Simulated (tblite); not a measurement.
C4H5NSi.
Atom-mapped SMILES: `[CH:1]#[C:2][SiH2:3][CH2:4][C:5]#[N:6]` (hydrogens: H7 on C1; H8, H9 on Si3; H10, H11 on C4)

Computed with GFN2-xTB (tblite), gas phase: L-BFGS steps from a force-field or distance-geometry start until the largest atomic force falls under 0.01 eV/Å.

Geometry at step 7:
```
atom  x, y, z in Å
C1      2.4248    1.5477   -0.9582
C2      1.6343    0.8644   -0.3654
Si3     0.4926   -0.2094    0.6251
C4     -1.2091   -0.2926   -0.2765
C5     -2.1495   -1.1048    0.4259
N6     -2.8863   -1.7619    1.0050
H7      3.1094    2.1521   -1.4856
H8      0.2793    0.3729    1.9485
H9      1.0282   -1.5669    0.7136
H10    -1.0853   -0.7069   -1.2788
H11    -1.6329    0.7081   -0.3796
```

Q: Give the atomic forces at this geometry.

A: 
| atom | Fx (eV/Å) | Fy (eV/Å) | Fz (eV/Å) |
| --- | --- | --- | --- |
| C1 | 0.098 | 0.107 | -0.096 |
| C2 | -0.188 | -0.152 | 0.120 |
| Si3 | -0.080 | -0.046 | 0.015 |
| C4 | 0.026 | 0.067 | -0.097 |
| C5 | 0.093 | 0.010 | 0.037 |
| N6 | -0.007 | -0.005 | 0.010 |
| H7 | -0.058 | -0.044 | 0.026 |
| H8 | 0.013 | 0.077 | 0.051 |
| H9 | 0.063 | -0.048 | -0.037 |
| H10 | 0.025 | 0.003 | -0.026 |
| H11 | 0.014 | 0.030 | -0.003 |

The largest, 0.27 eV/Å, acts on C2; the rms over all components is 0.070 eV/Å. The forces sum to zero within rounding, as they must for an isolated molecule in no field.

Q: Give the force on C2 in Eh/bohr and in nN.

A: 0.270 eV/Å ÷ 51.422 = 0.00525 Eh/bohr, and 0.270 eV/Å × 1.602 = 0.43 nN.

Q: How far is this geometry from the end of the optimisation?

A: 0.013 eV above it, and 0.082 Å rms away after alignment. The bonds farthest from their final lengths, with half the difference of the two atoms' forces along the bond (positive lengthens):

| bond | now (Å) | final (Å) | force along bond (eV/Å) |
| --- | --- | --- | --- |
| C2–Si3 | 1.854 | 1.849 | -0.09 |
| Si3–H8 | 1.461 | 1.464 | +0.03 |
| Si3–C4 | 1.928 | 1.925 | -0.02 |
| Si3–H9 | 1.462 | 1.464 | +0.03 |
| C1–H7 | 1.055 | 1.052 | -0.12 |

The angle farthest from its final value is C2–Si3–C4, 108.6° against 104.5°.

The cost below is that of the whole relaxation. Time: 0.67 s of wall time. Hardware: Intel Xeon at 2.50 GHz, one thread, no GPU, shared host with 64 logical CPUs at a one-minute load of 58.
